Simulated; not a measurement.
TiCp(OEt)3 (C11H20O3Ti), 35 atoms. Hardware: 2 threads of AMD EPYC 7R13 on a shared host and a share (18 GiB) of an NVIDIA H100 80GB HBM3.

Correlated methods freeze 19 core orbitals; core or outer-core shells of Ti are correlated, in sets that lack core-valence functions. Single mean-field runs in def2-TZVP are fitted with def2-universal-jkfit.

How many basis functions does each of these runs have, and roughly what does it cost? PBE0-D4/def2-TZVP, charge -1 doublet at the geometry of the charge 0 singlet, energy; HF/STO-3G, charge 0 singlet, energy; PBE-D4/def2-TZVP, charge -1 doublet at the geometry of the charge 0 singlet, energy, from earlier orbitals; PBE0-D4/def2-TZVP, charge 1 doublet at the geometry of the charge 0 singlet, energy; CCSD(T)/def2-SVP, charge 0 singlet, energy, from earlier orbitals; MP2/def2-TZVP, charge 0 singlet, energy, from earlier orbitals; PBE0-D4/def2-TZVP, charge 0 singlet, energy, from earlier orbitals; PBE-D4/def2-TZVP, charge 0 singlet, energy and forces, from earlier orbitals; B2PLYP/def2-TZVP, charge 0 singlet, energy, from earlier orbitals; PBE0-D4/def2-TZVP, charge 0 triplet at the geometry of the charge 0 singlet, energy; r2SCAN-D4/def2-TZVP, charge 0 triplet at the geometry of the charge 0 singlet, energy, from earlier orbitals; r2SCANh-D4/def2-TZVP, charge 0 singlet, energy, from earlier orbitals.

Other jobs shared the machine, so times can vary by a factor of up to 3. A dash marks memory too small to be measured apart from the calling script's.

```json
{"run": "r2SCANh-D4/def2-TZVP, charge 0 singlet, energy, from earlier orbitals", "functions": "599", "fitting or Cholesky vectors": "1680", "wall time": "7.5 s", "peak host memory (GiB)": "–"}
{"run": "PBE-D4/def2-TZVP, charge 0 singlet, energy and forces, from earlier orbitals", "functions": "599", "fitting or Cholesky vectors": "1680", "wall time": "8 s", "peak host memory (GiB)": "–"}
{"run": "HF/STO-3G, charge 0 singlet, energy", "functions": "108", "fitting or Cholesky vectors": "1553", "wall time": "8.5 s", "peak host memory (GiB)": "–"}
{"run": "MP2/def2-TZVP, charge 0 singlet, energy, from earlier orbitals", "functions": "599", "fitting or Cholesky vectors": "4212", "wall time": "9 s", "peak host memory (GiB)": "1.2"}
{"run": "PBE0-D4/def2-TZVP, charge 0 singlet, energy, from earlier orbitals", "functions": "599", "fitting or Cholesky vectors": "1680", "wall time": "10 s", "peak host memory (GiB)": "–"}
{"run": "B2PLYP/def2-TZVP, charge 0 singlet, energy, from earlier orbitals", "functions": "599", "fitting or Cholesky vectors": "1680", "wall time": "14 s", "peak host memory (GiB)": "2.7"}
{"run": "r2SCAN-D4/def2-TZVP, charge 0 triplet at the geometry of the charge 0 singlet, energy, from earlier orbitals", "functions": "599", "fitting or Cholesky vectors": "1680", "wall time": "17 s", "peak host memory (GiB)": "1.4"}
{"run": "PBE-D4/def2-TZVP, charge -1 doublet at the geometry of the charge 0 singlet, energy, from earlier orbitals", "functions": "599", "fitting or Cholesky vectors": "1680", "wall time": "17 s", "peak host memory (GiB)": "1.2"}
{"run": "PBE0-D4/def2-TZVP, charge 0 triplet at the geometry of the charge 0 singlet, energy", "functions": "599", "fitting or Cholesky vectors": "1680", "wall time": "22 s", "peak host memory (GiB)": "1.3"}
{"run": "PBE0-D4/def2-TZVP, charge 1 doublet at the geometry of the charge 0 singlet, energy", "functions": "599", "fitting or Cholesky vectors": "1680", "wall time": "23 s", "peak host memory (GiB)": "1.2"}
{"run": "PBE0-D4/def2-TZVP, charge -1 doublet at the geometry of the charge 0 singlet, energy", "functions": "599", "fitting or Cholesky vectors": "1680", "wall time": "28 s", "peak host memory (GiB)": "1.2"}
{"run": "CCSD(T)/def2-SVP, charge 0 singlet, energy, from earlier orbitals", "functions": "327", "fitting or Cholesky vectors": "3384", "wall time": "41 s", "peak host memory (GiB)": "1.5"}
```
